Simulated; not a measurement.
The same redistribution along the group B, Al, In.

Computed with an electronic-structure code on PBE0-D4/def2-TZVP structures; ΔE is electronic, products minus reactants. CCSD(T)/CBS is the MP2 limit (def2-TZVPP, def2-QZVPP) plus CCSD(T) − MP2 in def2-TZVPP, frozen cores. Functionals use def2-TZVPP. B3LYP here is the variant with VWN-RPA as its local correlation; programs differ in this. def2 core potentials past Kr. For In outer-core shells are correlated without core-valence functions, which leaves a few kJ/mol of doubt a bond. One conformer a species, not always the lowest.

```json
{"reaction": "`COB(O)O` + `C=C[Si](N)(F)O[SiH3]` → `COB(O)O[SiH3]` + `C=C[Si](N)(O)F`", "B3LYP-D4 (kcal/mol)": "7.0", "ωB97M-V (kcal/mol)": "6.4", "PBE0-D4 (kcal/mol)": "6.5"}
{"reaction": "`C[O][Al]([OH])[OH]` + `C=C[Si](N)(F)O[SiH3]` → `C[O][Al]([OH])[O][SiH3]` + `C=C[Si](N)(O)F`", "B3LYP-D4 (kcal/mol)": "-0.8", "ωB97M-V (kcal/mol)": "-1.2", "PBE0-D4 (kcal/mol)": "-1.2"}
{"reaction": "`C[O][In]([OH])[OH]` + `C=C[Si](N)(F)O[SiH3]` → `C[O][In]([OH])[O][SiH3]` + `C=C[Si](N)(O)F`", "B3LYP-D4 (kcal/mol)": "1.3", "ωB97M-V (kcal/mol)": "0.4", "PBE0-D4 (kcal/mol)": "0.4"}
```

Problem. Give the CCSD(T)/CBS values in the same order. (Best estimate.)

Solution. The calculation gave: 6.5, -1.0, 0.2 kcal/mol.

Largest T1 diagnostic: 0.017, for `C[O][In]([OH])[OH]`.

Wall-clock times of runs on species here: PBE0-D4/def2-TZVP vibrational analysis (4 runs), 72 s to 3.8 min each. They ran on 2 to 4 threads of various AMD EPYC and Arm Neoverse processors (where recorded), plus one NVIDIA H100 GPU for one of the runs. Some shared hosts and GPUs; development build.
